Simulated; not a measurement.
Born–Oppenheimer molecular dynamics of F₂H₄SSi (8 atoms, charge 0, multiplicity 1). It starts at the highest image of a converged band. Of that band: Neighbouring images differ by up to 1.7 eV, so the band resolves the path poorly. A vibrational analysis at the climbing image gives one clearly imaginary mode, 1101i cm⁻¹: a first-order saddle point.

All numbers below come from RKS BLYP/cc-pVDZ.

- ensemble: NVE (velocity Verlet)
- time step: 0.5 fs
- steps asked: 200
- starting velocities drawn for: 300 K
- seed: 10095

First frame:

```xyz
8
Properties=species:S:1:pos:R:3
Si -0.489 0.478 -0.316
H -0.492 -1.239 -0.483
F -0.792 0.440 -1.958
F 0.351 1.916 -0.322
H -1.725 0.592 0.505
H 0.103 -1.248 0.364
S 0.975 -0.403 1.513
H 2.068 -0.536 0.696
```

**Question.** What does the run give?

**Answer.** All steps were run.

```yaml
steps_done: 200
time_covered: 100 fs
mean_temperature_over_the_second_half: 2293 K
spread_of_the_potential_energy_over_the_second_half: 8.7 meV per atom
mean_potential_energy_of_the_second_half_above_the_start: -193.1 meV per atom
```

The conserved energy stayed within 0.17 meV per atom of its start (net change -0.00075 meV per atom), so the integration is sound. The kinetic energy rose, since the run started high on the potential surface and went downhill. It ends in pieces (F2H2Si + H2S), so much of that is their flight and rotation, not heat. A run of 0.1 ps of so small a system gives no equilibrium averages. The orbitals stay closed-shell, which can raise the energy where a bond breaks towards radicals; this wasn't checked here.

**Question.** What happens to the structure?

**Answer.** Between its relaxed ends the band would form Si1–S7, H2–H6 and break Si1–H2, H6–S7. These pairs go: Si1–S7 2.50 → 4.91 Å, H2–H6 1.03 → 3.69 Å, Si1–H2 1.73 → 1.47 Å, H6–S7 1.67 → 1.44 Å. In the last frame they stand as before the step (other bonds may differ from the relaxed reactants and products). It ends as F2H2Si + H2S. Pairs count as bonded within 1.25 times the sum of covalent radii (0.12 Å more for H–H). Another seed would give other details.

**Question.** How do temperature and energy run in time?

**Answer.** 
```tsv
time (fs)	T (K)	potential energy less start (eV)	conserved less start (meV/atom)
0	300	0.000	0.00
8	287	0.011	0.06
16	772	-0.366	0.01
24	1347	-0.812	-0.01
32	1748	-1.123	-0.05
40	2125	-1.416	-0.04
48	2123	-1.413	0.07
56	2233	-1.498	0.13
64	2297	-1.548	0.05
72	2324	-1.570	-0.05
80	2249	-1.512	-0.03
88	2274	-1.530	0.09
96	2242	-1.505	0.16
```

Time of the run: 2.2 min on 2 threads of AMD EPYC 9R14 (Zen 4) (shared host), peak memory 0.14 GiB.
